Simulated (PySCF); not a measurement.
## Ionisation energy of Po²⁺ by level of theory

Po²⁺ [Xe] 4f14 5d10 6s2 6p2 (3P) → Po³⁺ [Xe] 4f14 5d10 6s2 6p1 (2P), as a difference of total energies. Calculation: PySCF 2.14, in def2-QZVPPD with the def2 core potential (60 electrons) (8s7p5d4f1g, 91 functions); scalar relativity through the core potential. Correlated levels: valence: 5s2 5p6 5d10 frozen; valence and next inner shell: nothing frozen outside the core potential. The calculations carry no spin-orbit coupling.

```
                                method  ionisation energy (eV)
                                   UHF                  25.602
                                   LDA                  26.359
                                   PBE                  26.114
                                  PBE0                  26.181
                                r2SCAN                  26.271
                                PBEsol                  26.169
                                M06-2X                  26.239
                               r2SCAN0                  26.325
                               wB97X-V                  25.983
                         MP2 (valence)                  25.918
                     SCS-MP2 (valence)                  25.860
    MP2 (valence and next inner shell)                  26.192
SCS-MP2 (valence and next inner shell)                  26.051
```

**Question.** How much does correlation contribute at MP2 (valence and next inner shell)?

**Answer.** 26.192 − (25.602) = 0.590 eV, measured against UHF.

Spin-orbit coupling is strong in these open shells (close to jj coupling). The scalar numbers leave it out and a first-order estimate fails, so it can dominate the gap to the real levels.

Errors of the correlated levels include the incompleteness of this basis and the frozen core.

For comparison: 27.3 ± 0.7 eV (semi-empirical (NIST evaluation); NIST Atomic Spectra Database, ionization energies).
